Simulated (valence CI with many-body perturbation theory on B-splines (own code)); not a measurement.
# Rn XLVI: input, log and results

Level of theory: configuration interaction combined with many-body perturbation theory (CI+MBPT): five valence electrons over a frozen Dirac-Fock core [Kr], radial functions for each j: 7 s, 7 p, 8 d, 6 f, 4 g, 1 h, with the one-electron correlation potential Σ1 (screened to all orders), the two-electron term Σ2, the three-electron term Σ3, Breit, model QED; selected single and double excitations, second order for the rest, scaled by the run's own slope (own B-spline code, finite nucleus).

Command, and the settings that its task file holds:

```sh
python run_cv.py task.json out
```

```
atom Rn  Z=86  mass_number=222  rms_radius_fm=5.6915
core [Kr]
valence 4d5
avg = 1
basis = M
beyond = 1
breit = 1
cap = 32000
capref = 2200
cscale = 1
de = 0.0
dress = 0
eps = 2e-08
extrap = 1
h = 0.27
hh = 1
l2 = 3
lcore = 6
maxit = 60
n2 = 5
natural = 1
nlev = 190
nno = [4, 4, 5, 4, 3, 1]
nroot = 40
nsp = [3, 3, 3, 2, 1, 0]
pt2 = 1
qed = 1
rpa = 1
s1 = 1
s2 = 1
s3 = 1
screen = 1
tol = 2e-05
whole = 1
```

It took 8.5 min on 1 thread of Intel(R) Xeon(R) Processor @ 2.30GHz (shared host).

Log. The first blocks belong to the next ion, which gives the ionisation energy. Fields: 2J, parity (1 odd), roots, reference size, generating configurations, candidates as configurations/state functions, variational space P, stored matrix elements, Davidson steps; e2 is the range of second-order energies in hartree. The first line gives the box (bohr), its intervals, the orbitals and the steps of their self-consistent field. Window is the range of levels sought, series limit the energy at which the first omitted orbital would enter, core excitation an estimate of the first excitation out of the core, left out the lowest levels not solved, and shifts from estimates the range by which levels moved from their first estimate, all in cm⁻¹.

```
rmax 3.2 intervals 57 orbitals 59 references ['4d5', '4d4 4f', '4d3 4f2', '4d4 5s', '4d4 5p'] scf 4 t 1.2
2J=0 par=0 roots 2 ref 26 generators 6 cand 7162/17694 P 1360/2570 nnz 1.2e+06 it 5
2J=0 par=0 roots 2 ref 26 generators 9 cand 7354/18293 P 1979/4011 nnz 2.5e+06 it 4
   second order: generators 11 cand 8992/23029 e2 -0.00003 -0.00001
reference levels 1532, estimated 383, window 2642820 1/cm; series limit 11990572, core excitation 1651763
2J=5 par=0 roots 10 ref 183 generators 15 cand 12991/429588 P 458/6390 nnz 8.5e+06 it 5
2J=5 par=0 roots 10 ref 183 generators 16 cand 12732/425879 P 2013/28008 nnz 1.4e+08 it 8
   second order: generators 19 cand 15049/546531 e2 -0.00079 -0.00046
2J=7 par=0 roots 7 ref 192 generators 9 cand 12979/478220 P 361/6398 nnz 1e+07 it 4
2J=7 par=0 roots 7 ref 192 generators 12 cand 12775/474507 P 1509/25239 nnz 1.3e+08 it 6
   second order: generators 14 cand 15499/626296 e2 -0.00102 -0.00073
2J=3 par=0 roots 7 ref 141 generators 10 cand 12941/324939 P 508/6397 nnz 9.3e+06 it 5
2J=3 par=0 roots 7 ref 141 generators 11 cand 12652/321176 P 2230/26599 nnz 1.3e+08 it 7
   second order: generators 17 cand 15545/418428 e2 -0.00043 -0.00027
2J=11 par=0 roots 3 ref 150 generators 8 cand 12645/423778 P 483/6375 nnz 9.7e+06 it 4
2J=11 par=0 roots 3 ref 150 generators 11 cand 12376/420047 P 1993/25770 nnz 1.3e+08 it 6
   second order: generators 12 cand 10866/400652 e2 -0.00032 -0.00030
2J=9 par=0 roots 5 ref 181 generators 9 cand 12869/472707 P 398/6377 nnz 9.9e+06 it 5
2J=9 par=0 roots 5 ref 181 generators 12 cand 12640/468976 P 1620/25550 nnz 1.3e+08 it 8
   second order: generators 15 cand 16804/671030 e2 -0.00091 -0.00052
2J=1 par=0 roots 4 ref 77 generators 9 cand 12676/174249 P 913/6396 nnz 8.8e+06 it 5
2J=1 par=0 roots 4 ref 77 generators 12 cand 12108/170428 P 2945/21639 nnz 6.3e+07 it 5
   second order: generators 13 cand 11648/181030 e2 -0.00014 -0.00008
2J=13 par=0 roots 1 ref 112 generators 2 cand 7167/242208 P 556/6395 nnz 1.2e+07 it 4
2J=13 par=0 roots 1 ref 112 generators 5 cand 10901/336707 P 1665/20242 nnz 8.7e+07 it 5
   second order: generators 7 cand 12886/402621 e2 -0.00014 -0.00014
2J=5 par=1 roots 23 ref 61 generators 10 cand 10575/267352 P 328/6390 nnz 7.4e+06 it 10
2J=5 par=1 roots 23 ref 61 generators 18 cand 16029/506400 P 1267/30575 nnz 1.2e+08 it 9
   second order: generators 30 cand 28570/1214605 e2 -0.00590 -0.00226
2J=7 par=1 roots 23 ref 63 generators 11 cand 12119/376797 P 312/6398 nnz 7.3e+06 it 18
...
2J=15 par=1 roots 7 ref 15 generators 11 cand 13777/315608 P 2002/30166 nnz 1.3e+08 it 9
   second order: generators 16 cand 17512/559248 e2 -0.00241 -0.00133
2J=17 par=1 roots 4 ref 6 generators 4 cand 5806/77023 P 629/6397 nnz 7e+06 it 4
2J=17 par=1 roots 4 ref 6 generators 8 cand 11653/214187 P 2654/31665 nnz 1.4e+08 it 5
   second order: generators 14 cand 19245/506627 e2 -0.00072 -0.00058
2J=19 par=1 roots 2 ref 2 generators 2 cand 3025/30933 P 771/6399 nnz 8.3e+06 it 4
2J=19 par=1 roots 2 ref 2 generators 6 cand 9920/137518 P 2725/26455 nnz 1.3e+08 it 5
   second order: generators 11 cand 15036/305965 e2 -0.00007 -0.00007
left out: unestimated 4201882, estimated 2791611, shifts from estimates -677 to 108
operators 2.7
```

The Davidson iterations converged.

No measured spectrum was set against this ion. As an estimate, large intervals hold to a few tenths of a per cent, small ones and those within an open d or f shell to about a per cent. Excitations out of the core, of the other parity, are not computed and may begin above about 164 eV (a cautious bound); beyond it only levels of the ground parity were kept, without lifetimes.

```
Valence energy                            : -464.8465 hartree
Ionisation energy                         : 2358.8 eV (NIST: 2357 ± 4 eV (theoretical))
Reference configurations for the orbitals : 4d5, 4d4 4f, 4d3 4f2, 4d4 5s, 4d4 5p
Radial orbitals                           : 59
Box radius                                : 3.246 bohr
Largest variational space                 : 31999
Lowest levels                             : (4d3/2^4 4d5/2) J=5/2 0, (4d3/2^3 4d5/2^2) J=5/2 [a] 270900, (4d3/2^3 4d5/2^2) J=7/2 [a] 316050, (4d3/2^3 4d5/2^2) J=3/2 [a] 322170, (4d3/2^3 4d5/2^2) J=11/2 325670, (4d3/2^3 4d5/2^2) J=9/2 343640, (4d3/2^3 4d5/2^2) J=5/2 [b] 357080, (4d3/2^3 4d5/2^2) J=1/2 370920, (4d3/2^3 4d5/2^2) J=7/2 [b] 373230, (4d3/2^3 4d5/2^2) J=3/2 [b] 440160, (4d3/2^2 4d5/2^3) J=5/2 [a] 582640, (4d3/2^2 4d5/2^3) J=7/2 [a] 617110, (4d3/2^2 4d5/2^3) J=11/2 623010, (4d3/2^2 4d5/2^3) J=9/2 [a] 628670 cm⁻¹
```

Levels are named by their leading jj configuration (3d3/2^4 stands for four electrons in 3d with j = 3/2), which in mixed levels can hold well under half, so a name can repeat and another be missing. Letters in brackets count levels of one name in rising energy.
